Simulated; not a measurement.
Isomers of C$_{6}$H$_{8}$Br$_{2}$N$_{4}$Ni (triplet), relaxed with PBE-D4/def2-SVP; total energies from the program at RPA@PBE/def2-TZVP.

| isomer | description | energy (Eh) |
| --- | --- | --- |
| A | NiBr2(IH)2 (C₆H₈Br₂N₄Ni) | -7105.72894 |
| B | NiBr2(pzH)2 (C6H8Br2N4Ni) | -7105.73037 |

Correlated methods freeze 33 core orbitals; core or outer-core shells of Br, Ni are correlated, in sets that lack core-valence functions.

Task: Work out the relative energies (1 Eh = 2625.5 kJ/mol) and the Boltzmann populations at 800 K from electronic energies alone (R = 8.314 J/mol/K).

Result: ΔE: A 3.8, B 0.0 kJ/mol. RT = 6.65 kJ/mol. Factors exp(−ΔE/RT): A 0.565, B 1; sum 1.565. Populations: A 36.1 %, B 63.9 %. Zero-point energy, vibrational entropy and symmetry numbers are left out and can shift these; an error of 4 kJ/mol changes a ratio by a factor of 1.8. Over the other density-functional and correlated levels in def2 sets, the gap between B and A ranges from -29 to 31 kJ/mol.

Of two timed runs behind this (inputs of 21 atoms), the shorter took 7.5 s of wall time and the longer 9 s, on one NVIDIA H100 GPU, with 2 threads of AMD EPYC 7R13. The hosts and some GPUs were shared, and the program was a development build.
